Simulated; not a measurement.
Reactions of GeH₆O₃Si (`O[SiH](O)[O][GeH3]`).

Program: an electronic-structure code. Geometries: PBE0-D4/def2-TZVP. ΔE: electronic, gas phase. CCSD(T)/CBS is the MP2 limit (def2-TZVPP, def2-QZVPP) plus CCSD(T) − MP2 in def2-TZVPP, frozen cores. This one scheme is used for every species. DFT in def2-TZVPP. B3LYP here is the variant with VWN-RPA as its local correlation; programs differ in this. For Br, Ge outer-core shells are correlated without core-valence functions, which leaves a few kJ/mol of doubt a bond. Scalar relativity is left out up to krypton. One conformer a species, not always the lowest.

```
                                                                                       reaction  B3LYP-D4 (kcal/mol)  ωB97M-V (kcal/mol)  ωB97X-V (kcal/mol)  B2PLYP (kcal/mol)
   `O[SiH](O)[O][GeH3]` + `[CH3][Al]([SH])[Cl]` → `O[SiH](Cl)[O][GeH3]` + `[CH3][Al]([OH])[SH]`                  7.3                 7.6                 7.7                7.8
                      `O[SiH](O)[O][GeH3]` + `[OH][AlH2]` → `O[SiH](O)[O][AlH2]` + `[OH][GeH3]`                 -1.0                -0.8                -0.9               -1.1
       `O[SiH](O)[O][GeH3]` + `F[SiH2]N[SiH](F)F` → `F[SiH](F)[NH][GeH3]` + `O[SiH](O)O[SiH2]F`                 -6.1                -5.7                -5.6               -6.0
                     `O[SiH](O)[O][GeH3]` + `O[SiH](F)F` → `O[SiH](O)O[SiH](F)F` + `[OH][GeH3]`                 -0.6                 0.0                 0.0                0.0
             `O[SiH](O)[O][GeH3]` + `[SiH3][SiH2]BS` → `O[SiH2][O][GeH3]` + `OB(S)[SiH2][SiH3]`                  2.1                 2.6                 2.2                2.7
                                   `O[SiH](O)[O][GeH3]` + `CCN` → `CC[NH][GeH3]` + `O[SiH](O)O`                  9.6                 9.1                 9.5                9.5
              `O[SiH](O)[O][GeH3]` + `[OH][GeH2][OH]` → `[OH][GeH2][O][SiH](O)O` + `[OH][GeH3]`                 -2.4                -2.5                -2.4               -1.8
`O[SiH](O)[O][GeH3]` + `C[SiH](F)N[SiH](Cl)Cl` → `C[SiH](F)N[SiH](O)O` + `Cl[SiH](Cl)[O][GeH3]`                 -0.9                -1.1                -0.9               -0.9
              `O[SiH](O)[O][GeH3]` + `[OH][GeH2][Br]` → `[GeH3][Br]` + `[OH][GeH2][O][SiH](O)O`                 -4.1                -4.5                -4.3               -3.8
```

(1) Give the CCSD(T)/CBS values in the same order. (An estimate is asked.)

Largest T1 diagnostic: 0.016, for `[SiH3][SiH2]BS`.

## Answers

(1) Computed: 7.9, -0.8, -6.4, 0.0, 3.4, 8.5, -2.2, -0.8, -4.4 kcal/mol.

Wall-clock times of runs on species here (5 to 15 atoms): PBE0-D4/def2-TZVPP single point (25 runs), 0.4 to 8 s each on 2 to 4 threads, plus one NVIDIA H100 GPU for 4 of the runs; wB97X-V/def2-TZVPP single point (25 runs), 1 to 18 s each on 2 to 4 threads, plus one NVIDIA H100 GPU for 4 of the runs; CCSD(T)/def2-TZVPP single point (25 runs), 2.5 s to 16 min each on 2 to 4 threads, plus one NVIDIA H100 GPU for 6 of the runs; PBE0-D4/def2-TZVP vibrational analysis (16 runs), 11 s to 2.7 min each on 2 to 4 threads, plus one NVIDIA H100 GPU for 2 of the runs. They ran on various AMD EPYC, Arm Neoverse and Intel Xeon processors (where recorded). Some hosts and some GPUs were shared, so the times are rough. The program was a development build.
